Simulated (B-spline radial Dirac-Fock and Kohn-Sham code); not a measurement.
## Diagram lines of Th⁺

System: Th⁺ in the configuration 1s2 2s2 2p6 3s2 3p6 3d10 4s2 4p6 4d10 4f14 5s2 5p6 5d10 6s2 6p6 6d1 7s2, inside a Watson sphere of charge -1 and radius 2.2 Å (a model of the Madelung potential; inside it an electron's potential energy is raised by 6.5 eV).

Method: Dirac-Fock ΔSCF + Breit + QED. Computed with a radial B-spline solver. A line energy is the difference of two single-hole energies; the list is a selection of electric-dipole transitions between resolved j subshells. Electron correlation is not included.

| line | energy (eV) | wavelength (Å) |
| --- | --- | --- |
| K-P3 | 109626.4 | 0.11310 |
| K-P2 | 109618.0 | 0.11311 |
| K-O3 | 109452.9 | 0.11328 |
| K-O2 | 109406.7 | 0.11332 |
| Kβ2' | 108668.6 | 0.11409 |
| Kβ2'' | 108464.8 | 0.11431 |
| Kβ1 | 105588.6 | 0.11742 |
| Kβ3 | 104804.5 | 0.11830 |
| Kα1 | 93342.2 | 0.13283 |
| Kα2 | 89949.6 | 0.13784 |
| L1-P3 | 20461.8 | 0.60593 |
| L1-P2 | 20453.5 | 0.60618 |
| Lγ4 | 20288.4 | 0.61111 |
| L1-O2 | 20242.1 | 0.61251 |
| L2-Q1 | 19698.3 | 0.62942 |
| L2-P1 | 19648.0 | 0.63103 |
| Lγ6 | 19598.4 | 0.63262 |
| Lγ3 | 19504.0 | 0.63569 |
| L2-O1 | 19394.4 | 0.63928 |
| Lγ2 | 19300.2 | 0.64240 |
